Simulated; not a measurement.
Values are calculated unless marked as measured or tabulated.
The plutonium ion Pu2+, configuration [Xe] 4f14 5d10 5f6 6s1.75 6p6 6d0.25 (fractional occupations, a model configuration). Level of theory: scalar-relativistic Kohn-Sham, PBE, spin-unpolarised, spherical densities, point nucleus (a radial shooting solver on a logarithmic mesh with Libxc functionals).

Normalised radial functions P(r) = r R(r), r in bohr:

```
   r/bohr * 5p (the largest magnitude, 1.42, reaches the edge; | marks zero)
 0.001022                             *
 0.001408                             *
 0.001954                             *
 0.002691                             |*
 0.003706                             |*
 0.005145                             |*
 0.007085                             | *
 0.009757                             |  *
  0.01354                             |    *
  0.01865                             |      *
  0.02589                             |       *
  0.03566                             |      *
  0.04911                             |  *
  0.06817                         *   |
  0.09388                   *         |
   0.1293                    *        |
   0.1795                             |   *
   0.2471                             |              *
   0.3431                             |       *
   0.4725               *             |
   0.6507  *                          |
   0.9032         *                   |
    1.244                     *       |
    1.727                            *|
    2.378                             *
    3.275                             *
    4.546                             *
     6.26                             *
    8.621                             *
    11.97                             *
```

5p: eigenvalue -237.19 eV, 3 radial nodes at r = 0.0580, 0.166, 0.392 bohr, <r> = 0.721 bohr, 90 % of the charge inside 1.02 bohr.

Time and hardware: the calculation behind this needed 0.22 s of wall time on one thread (processor not recorded).
